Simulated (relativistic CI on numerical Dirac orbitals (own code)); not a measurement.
**Inner-shell lines of Mn¹¹⁺**

Computed by Dirac-Coulomb-Breit CI, separate exchange-only KLI orbitals for each configuration, model QED (radiative potential, 1s self-energy scaled to tabulated hydrogen-like ionisation energies), valence Slater integrals scaled by 0.85 (own radial code, finite nucleus).

Configuration list (outside the closed core 2s2 2p6): 1s2.3s2.3p2, 1s.3s2.3p3, 1s.3s2.3p2.4p, 1s.3s.3p4, 1s2.3s.3p3, 1s.3s.3p3.4p. Levels of other configurations are missing.

The table holds the strongest lines. The upper levels have an inner-shell vacancy. Auger decay, open to those above the ionisation limit, is not computed, and radiative decays to configurations outside the model are missing too. Absolute energies can be off by a few tenths of a per cent, so close lines can change order. LS names give the leading component, which can be well under half, for lower levels too. Brackets number the levels in order of energy.

| λ (Å) | Upper | Lower | A (s⁻¹) | gA (s⁻¹) |
| --- | --- | --- | --- | --- |
| 1.89447 | 1s.3s2.3p3 3S°_1 [17] | 1s2.3s2.3p2 3P_2 [3] | 6.14e+13 | 1.84e+14 |
| 1.89446 | 1s.3s2.3p3 1P°_1 [25] | 1s2.3s2.3p2 1S_0 [5] | 4.09e+13 | 1.23e+14 |
| 1.89423 | 1s.3s2.3p3 1D°_2 [21] | 1s2.3s2.3p2 1D_2 [4] | 6.32e+13 | 3.16e+14 |
| 1.89419 | 1s.3s2.3p3 3S°_1 [17] | 1s2.3s2.3p2 3P_1 [2] | 3.93e+13 | 1.18e+14 |
| 1.89393 | 1s.3s2.3p3 3S°_1 [17] | 1s2.3s2.3p2 3P_0 [1] | 2.50e+13 | 7.49e+13 |
| 1.89389 | 1s.3s2.3p3 3D°_3 [20] | 1s2.3s2.3p2 3P_2 [3] | 3.00e+13 | 2.10e+14 |
| 1.89367 | 1s.3s2.3p3 3D°_2 [18] | 1s2.3s2.3p2 3P_1 [2] | 3.02e+13 | 1.51e+14 |
| 1.89366 | 1s.3s2.3p3 3D°_1 [19] | 1s2.3s2.3p2 3P_1 [2] | 1.91e+13 | 5.74e+13 |
| 1.89351 | 1s.3s2.3p3 3P°_2 [24] | 1s2.3s2.3p2 1D_2 [4] | 2.73e+13 | 1.36e+14 |
| 1.89328 | 1s.3s2.3p3 1D°_2 [21] | 1s2.3s2.3p2 3P_2 [3] | 2.29e+13 | 1.14e+14 |
| 1.89296 | 1s.3s2.3p3 1P°_1 [25] | 1s2.3s2.3p2 1D_2 [4] | 5.42e+13 | 1.63e+14 |
| 1.89278 | 1s.3s.3p4 5P_3 [26] | 1s2.3s.3p3 5S°_2 [6] | 3.20e+13 | 2.24e+14 |
| 1.89276 | 1s.3s2.3p3 3P°_1 [23] | 1s2.3s2.3p2 3P_2 [3] | 2.29e+13 | 6.87e+13 |
| 1.89256 | 1s.3s2.3p3 3P°_2 [24] | 1s2.3s2.3p2 3P_2 [3] | 1.38e+13 | 6.90e+13 |
| 1.89244 | 1s.3s.3p4 5P_2 [27] | 1s2.3s.3p3 5S°_2 [6] | 3.21e+13 | 1.60e+14 |
| 1.89227 | 1s.3s.3p4 5P_1 [28] | 1s2.3s.3p3 5S°_2 [6] | 3.21e+13 | 9.62e+13 |
| 1.84818 | 1s.3s.3p3.4p 5P_3 [87] | 1s2.3s.3p3 5S°_2 [6] | 1.09e+13 | 7.65e+13 |
| 1.84814 | 1s.3s.3p3.4p 5P_2 [88] | 1s2.3s.3p3 5S°_2 [6] | 1.09e+13 | 5.47e+13 |
| 1.84743 | 1s.3s2.3p2.4p 3D°_3 [56] | 1s2.3s2.3p2 3P_2 [3] | 9.37e+12 | 6.56e+13 |
| 1.84712 | 1s.3s2.3p2.4p 1F°_3 [73] | 1s2.3s2.3p2 1D_2 [4] | 1.27e+13 | 8.91e+13 |

Run time: the run behind this needed 0.28 s (wall time) on one thread (processor not recorded).
